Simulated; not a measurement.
The numbers below are computed, except where a source is named.
All-electron atom: neutral oganesson in [Rn] 5f14 6d10 7s2 7p6 (a chosen configuration; the ground configuration is not known). Code: a radial shooting solver on a logarithmic mesh with Libxc functionals. Model: scalar-relativistic Kohn-Sham, LDA (Slater exchange, Perdew-Wang correlation), spin-polarised, spherical densities, point nucleus; hard spherical wall at 3 bohr.

Unscreened Slater integrals over Kohn-Sham orbitals (eV). They are taken over the spin-up orbitals. Empty in this configuration: 6f.

\begin{tabular}{lr}
integral & value \\ \hline
F0(7p,7p) & 13.109 \\
F2(7p,7p) & 7.6785 \\
F0(7p,7s) & 13.767 \\
G1(7p,7s) & 7.7712 \\
F0(7p,6d) & 14.701 \\
F2(7p,6d) & 6.5782 \\
G1(7p,6d) & 2.8640 \\
G3(7p,6d) & 2.6072 \\
F0(7p,6p) & 15.483 \\
F2(7p,6p) & 5.4274 \\
G0(7p,6p) & 1.0078 \\
G2(7p,6p) & 1.4642 \\
F0(7p,6f) & 13.486 \\
F2(7p,6f) & 7.6508 \\
G2(7p,6f) & 6.1778 \\
G4(7p,6f) & 4.7374 \\
F0(7s,7s) & 14.763 \\
F0(7s,6d) & 16.126 \\
G2(7s,6d) & 5.8218 \\
F0(7s,6p) & 17.140 \\
G1(7s,6p) & 2.6246 \\
F0(7s,6f) & 14.375 \\
G3(7s,6f) & 6.6104 \\
F0(6d,6d) & 18.690 \\
F2(6d,6d) & 10.161 \\
F4(6d,6d) & 6.9269 \\
F0(6d,6p) & 20.783 \\
F2(6d,6p) & 10.603 \\
G1(6d,6p) & 12.165 \\
G3(6d,6p) & 7.7332 \\
F0(6d,6f) & 15.572 \\
F2(6d,6f) & 7.8003 \\
F4(6d,6f) & 5.0379 \\
G1(6d,6f) & 8.5163 \\
G3(6d,6f) & 5.4245 \\
G5(6d,6f) & 3.9290 \\
F0(6p,6p) & 24.216 \\
F2(6p,6p) & 13.277 \\
F0(6p,6f) & 16.410 \\
F2(6p,6f) & 6.4592 \\
G2(6p,6f) & 3.5116 \\
G4(6p,6f) & 2.4622 \\
F0(6f,6f) & 14.041 \\
F2(6f,6f) & 8.1896 \\
F4(6f,6f) & 5.7311 \\
F6(6f,6f) & 4.3568 \\
\end{tabular}

Cost: the run behind this took 0.64 s of wall time on one thread (processor not recorded).
